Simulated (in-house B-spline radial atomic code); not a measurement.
Orbital energies and mean radii along the 38-electron series, configuration [Kr] 4d2. The effective charge is n√(-2ε), a non-relativistic measure. Computed with a B-spline radial code for spherical atoms: Dirac-Hartree-Fock, average of the configuration, finite nuclei.

```
  ion   Z  energy of 4d3/2 (Eh)  mean radius of 4d3/2 (bohr)  energy of 4p3/2 (Eh)  mean radius of 4p3/2 (bohr)  effective charge of 4d3/2
Tm31+  69               -44.364                      0.46835               -49.592                      0.47479                     37.678
Yb32+  70                     ?                            ?                     ?                            ?                          ?
Lu33+  71               -49.418                      0.44683               -54.925                      0.45477                     39.766
Hf34+  72               -52.044                       0.4368               -57.691                      0.44537                     40.809
Ta35+  73               -54.736                       0.4272               -60.523                      0.43634                     41.852
 W36+  74               -57.495                      0.41802               -63.422                      0.42767                     42.893
Re37+  75                -60.32                      0.40922               -66.388                      0.41933                     43.934
Os38+  76               -63.211                      0.40077               -69.421                       0.4113                     44.975
Ir39+  77                -66.17                      0.39266               -72.521                      0.40356                     46.015
Pt40+  78               -69.195                      0.38487               -75.689                       0.3961                     47.056
Au41+  79               -72.287                      0.37738               -78.924                       0.3889                     48.096
Hg42+  80               -75.446                      0.37016               -82.226                      0.38196                     49.135
Tl43+  81               -78.673                      0.36321               -85.596                      0.37524                     50.175
Pb44+  82               -81.967                       0.3565               -89.034                      0.36875                     51.215
Bi45+  83               -85.328                      0.35004               -92.541                      0.36247                     52.254
Po46+  84               -88.757                      0.34379               -96.115                       0.3564                     53.294
At47+  85                     ?                            ?                     ?                            ?                          ?
Rn48+  86                -95.82                      0.33192               -103.47                      0.34481                     55.374
Fr49+  87               -99.454                      0.32628               -107.25                      0.33928                     56.414
Ra50+  88                     ?                            ?                     ?                            ?                          ?
Ac51+  89               -106.93                      0.31552               -115.02                      0.32871                     58.495
```

(1) Fill in the row of Yb32+.

(2) Fill in the row of At47+.

(3) Fill in the row of Ra50+.

(4) How does the screening of 4d3/2 change?

Answers

(1) energy of 4d3/2 (Eh): -46.858; mean radius of 4d3/2 (bohr): 0.45733; energy of 4p3/2 (Eh): -52.225; mean radius of 4p3/2 (bohr): 0.46456; effective charge of 4d3/2: 38.723.

(2) energy of 4d3/2 (Eh): -92.255; mean radius of 4d3/2 (bohr): 0.33776; energy of 4p3/2 (Eh): -99.758; mean radius of 4p3/2 (bohr): 0.35051; effective charge of 4d3/2: 54.334.

(3) energy of 4d3/2 (Eh): -103.16; mean radius of 4d3/2 (bohr): 0.32081; energy of 4p3/2 (Eh): -111.1; mean radius of 4p3/2 (bohr): 0.33392; effective charge of 4d3/2: 57.454.

(4) Z less the effective charge goes from 31.32 at Z = 69 to 30.51 at Z = 89; as the effective charge is taken from the energy by the non-relativistic formula, relativistic binding enters this too.

Run times: 21 timed runs behind this took 0.47 to 1.1 s of wall time each (median 0.71 s), on one thread (processor not recorded).
